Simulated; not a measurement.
Computed order of ionisation of protactinium. At each step one electron was removed from each of the four highest sub-shells of the ion before, moves of one valence electron (up to charge 6) and the configuration listed by NIST were tried, and the lowest configuration was kept. Method: scalar-relativistic Kohn-Sham, BLYP, spin-polarised, spherical densities, finite nucleus; Fermi nuclear charge, rms radius of each element as measured or else 0.836 A^(1/3) + 0.57 fm; computed with a radial shooting solver on a logarithmic mesh with Libxc functionals. Open shells are filled with parallel spins first.

species  lowest configuration found                 NIST configuration  margin to the next tried (eV)  IE (eV)  NIST IE (eV)       kind
Pa                 [Rn] 5f2 6d1 7s2                               same                          0.657    5.442           5.9  semi-emp.
Pa+                    [Rn] 5f2 7s2                               same                          0.637   12.242          11.9  semi-emp.
Pa2+                   [Rn] 5f2 7s1  [Rn] 5f2 6d1 lies 0.560 eV higher                          0.212   18.712          18.6  semi-emp.
Pa3+                       [Rn] 5f2                               same                          3.337   31.212          30.9  semi-emp.
Pa4+                       [Rn] 5f1                               same                          6.777   45.367          44.3     theory
Pa5+                           [Rn]                               same                         16.671   75.890            72     theory
Pa6+                       [Hg] 6p5                               same                         26.745   88.404            85     theory
Pa7+                       [Hg] 6p4                               same                         27.634   101.20            99     theory
Pa8+                       [Hg] 6p3                               same                         28.526   117.42           111     theory
Pa9+                       [Hg] 6p2                               same                         26.313   131.15           137     theory
Pa10+                      [Hg] 6p1                               same                         27.935   145.01           153     theory
Pa11+                          [Hg]                               same                         29.776   190.85           187     theory
Pa12+            [Xe] 4f14 5d10 6s1                               same                         65.225   208.49           203     theory
Pa13+                [Xe] 4f14 5d10                               same                         66.836   295.50           292     theory

Reference values: NIST Atomic Spectra Database (exp. = measured, semi-emp. = semi-empirical, theory = theoretical value adopted there). Open shells are spherical and high-spin; term and fine-structure splittings are not resolved. Spin-orbit splitting is averaged out at the scalar-relativistic level.

Beside tabulated values, note that scalar-relativistic runs lack spin-orbit coupling.

Timing: 15 timed runs behind this took 0.25 to 3.8 s of wall time each (median 0.28 s), on one thread (processor not recorded).
